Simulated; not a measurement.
Starting geometry of a relaxation: MoF5 (intended: SMILES [F][Mo]([F])([F])([F])[F]), positions of Mo1 and F4 exchanged.

```xyz
6

Mo     1.0139     1.3785     0.3475
F      0.5055    -0.4309     1.7675
F     -1.3939     0.5966    -0.8405
F      0.0405    -0.0350     0.1444
F      0.6824     0.0089    -1.5894
F     -0.8485    -1.5181     0.1706
```
Charge 0, spin multiplicity 2.

### Question
What does the optimisation end at, by PBE/def2-TZVP with def2 ECPs, unrestricted as run?

### Answer
After 32 energy evaluations the energy has fallen by 442.9 kcal/mol and the intended bonds are there. Against the start: Newly counted as bonds: Mo1–F3 (2.80 → 1.83 Å), Mo1–F6 (3.45 → 1.81 Å). The end point (C2v): minimum.

Final geometry:
```xyz
6

Mo    -0.0109    -0.0429     0.0253
F      0.8149     0.6721     1.5661
F     -1.1024     1.4259    -0.0618
F     -0.8306    -0.7343    -1.5295
F      1.5281     0.2480    -0.9250
F     -0.3991    -1.5690     0.9250
```

At the end point <S²> = 0.75. Spin–orbit coupling is left out, which matters for heavy atoms. The multiplicity was held at 2; other spin states were not compared, and one may lie lower. Bonds are judged by distance (1.2 times the sum of covalent radii, 1.32 for bridging hydrogen, 1.5 where pieces are held stiffly; atoms across a flat four-ring of two O, N, S or halogen bridges, and doubly bridged s-block atoms, are not joined).
